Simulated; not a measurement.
Coupled-cluster diagnostics for Al(CN)3 (AlC3N3).

Geometry of the singlet (PBE-D4/def2-SVP):

Cartesian coordinates in Å:
```
Al -0.001 0.000 0.001
C -0.203 -1.029 -1.605
N -0.323 -1.656 -2.592
C -1.344 -0.081 1.368
N -2.167 -0.133 2.205
C 1.545 1.110 0.239
N 2.493 1.788 0.385
```

Correlated methods freeze 11 core orbitals.

(1) Estimate the CCSD(T) correlation energy, the shares of MP2 and (T), T1 and the reference's ⟨S²⟩ for: charge 0, singlet, own geometry in def2-TZVPP; and the rough time on 4 threads of Arm Neoverse V1 on a shared host.

Results:

(1) 
```json
{"state": "charge 0, singlet, own geometry", "basis": "def2-TZVPP", "correlation (eV)": "-30.576", "MP2 share (%)": "94.8", "(T) share (%)": "5.4", "T1": "0.015", "⟨S²⟩ (pure)": "0.00 (0.00)", "wall time": "1.9 min", "remarks": "restricted SCF unstable"}
```
Customary marks for T1 are 0.02 (closed shells), 0.045 (open shells) and about 0.05 (3d metals). T1 stays under 0.02 throughout.
